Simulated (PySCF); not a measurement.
Species: C3H8ClOSi2 (doublet state).
Z-matrix (Å and degrees, GFN2-xTB geometry), rows numbered from 1:
```
C 
C   1  1.5286
C   2  1.5377  1  110.53
Si  3  1.9066  2  108.00  1   -87.17
Cl  4  2.0053  3  113.39  2  -140.67
O   4  1.6256  3   98.73  2   -25.26
Si  6  1.6619  4  120.06  3     8.20
H   1  1.0886  2  110.69  3    58.97
H   1  1.0881  2  110.88  3   179.46
H   1  1.0899  2  110.51  3   -60.62
H   2  1.0936  1  107.85  3   119.86
H   3  1.0902  2  110.11  1    37.53
H   3  1.0931  2  109.41  1   154.13
H   4  1.4543  3  116.73  2    89.48
H   7  1.4629  2  116.82  1   -13.18
```

The hyperfine couplings belong to this conformer and change with its torsions.

As a line formula: `C[C@@H]1C[Si@@H](Cl)O[SiH]1` [radical].

Level of theory: UKS B3LYP, pcH-1 on C Cl H O Si, non-relativistic, mean-field spin-orbit, GIAO (PySCF). One conformer (not necessarily the lowest) at the GFN2-xTB geometry, without solvent, vibrations or thermal averaging. The geometry wasn't refined by DFT: couplings that depend on bond lengths, twists or pyramidal angles can differ widely from those at the functional's own minimum, by a factor of two or more for some ions and for spin on atoms past the first row. Stability of the SCF solution: not tested.

Predict the first-order ENDOR lines of C2, C1, C3, H15, H8/H9/H10, H14, H12 and H11 under fast tumbling at B = 343.7 mT (X band).

ν± = |νn ± a/2|, one line for each electron-spin manifold; νn = |g_N| × 7.62259 MHz/T × B.

| nuclei | isotope | g_N | νn (MHz) | a_iso (MHz) | lower line (MHz) | upper line (MHz) |
| --- | --- | --- | --- | --- | --- | --- |
| C2 | 13C | 1.4048 | 3.68 | 54.56 | 23.60 | 30.96 |
| C1 | 13C | 1.4048 | 3.68 | 20.30 | 6.47 | 13.83 |
| C3 | 13C | 1.4048 | 3.68 | -0.79 | 3.29 | 4.07 |
| H15 | 1H | 5.5857 | 14.63 | 148.48 | 59.61 | 88.88 |
| H8/H9/H10 | 1H | 5.5857 | 14.63 | 11.02 | 9.12 | 20.14 |
| H14 | 1H | 5.5857 | 14.63 | 8.49 | 10.39 | 18.88 |
| H12 | 1H | 5.5857 | 14.63 | 3.64 | 12.81 | 16.45 |
| H11 | 1H | 5.5857 | 14.63 | -2.99 | 13.14 | 16.13 |

The rows for 13C, of low natural abundance, apply to labelled samples.

Which pairs are centred on the nuclear Larmor frequency, and which on half the coupling?

Centred on νn, since |a| < 2νn: C3, H8/H9/H10, H14, H12 and H11. Centred on |a|/2 and split by 2νn: C2, C1 and H15.

Means are taken over nuclei equivalent by connectivity, which assumes that they swap fast. The three 1H nuclei of mean +11.0 MHz run from 1.9 to 27.8 MHz in the frozen geometry.

Time: 1.9 min of wall time (with the writing of density and orbital grids); peak memory 0.97 GiB. Hardware: one thread, Arm Neoverse V1 (aarch64), shared host with 32 logical CPUs at a one-minute load of 32.
